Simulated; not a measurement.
Results of a calculation; reference values are marked as such.
Species: Bh. Configuration: [Rn] 5f14 6d5 7s2 (the NIST ground configuration). Level of theory: non-relativistic Kohn-Sham, LDA (Slater exchange, Perdew-Wang correlation), spin-polarised, spherical densities, point nucleus; open shells are filled with parallel spins first (spin-orbit coupling, left out, can overturn this in heavy ions); relativity is left out, which matters for an element this heavy (a radial shooting solver on a logarithmic mesh with Libxc functionals).

Unscreened Slater integrals over Kohn-Sham orbitals (cm^-1). They are taken over the spin-up orbitals.

\begin{tabular}{lr}
integral & value \\ \hline
F0(7s,7s) & 55064 \\
F0(7s,6d) & 65824 \\
G2(7s,6d) & 13846 \\
F0(7s,6p) & 68881 \\
G1(7s,6p) & 4152.4 \\
F0(7s,5f) & 71790 \\
G3(7s,5f) & 2015.1 \\
F0(6d,6d) & 98452 \\
F2(6d,6d) & 51672 \\
F4(6d,6d) & 34266 \\
F0(6d,6p) & 112880 \\
F2(6d,6p) & 56277 \\
G1(6d,6p) & 66634 \\
G3(6d,6p) & 41540 \\
F0(6d,5f) & 125190 \\
F2(6d,5f) & 34334 \\
F4(6d,5f) & 16533 \\
G1(6d,5f) & 11362 \\
G3(6d,5f) & 10157 \\
G5(6d,5f) & 8158.3 \\
F0(6p,6p) & 137350 \\
F2(6p,6p) & 75353 \\
F0(6p,5f) & 164390 \\
F2(6p,5f) & 60668 \\
G2(6p,5f) & 25609 \\
G4(6p,5f) & 20875 \\
F0(5f,5f) & 251000 \\
F2(5f,5f) & 127500 \\
F4(5f,5f) & 84716 \\
F6(5f,5f) & 62833 \\
\end{tabular}

Derived for the open shells (J is the average intra-shell exchange parameter used in DFT+U). 6d: Racah B = F2/49 - 5 F4/441 = 666.0 cm^-1, C = 35 F4/441 = 2719 cm^-1, C/B = 4.08, F4/F2 = 0.663, J = (F2 + F4)/14 = 6138 cm^-1.

Timing: the run behind this needed 0.28 s (wall time) on one thread (processor not recorded).
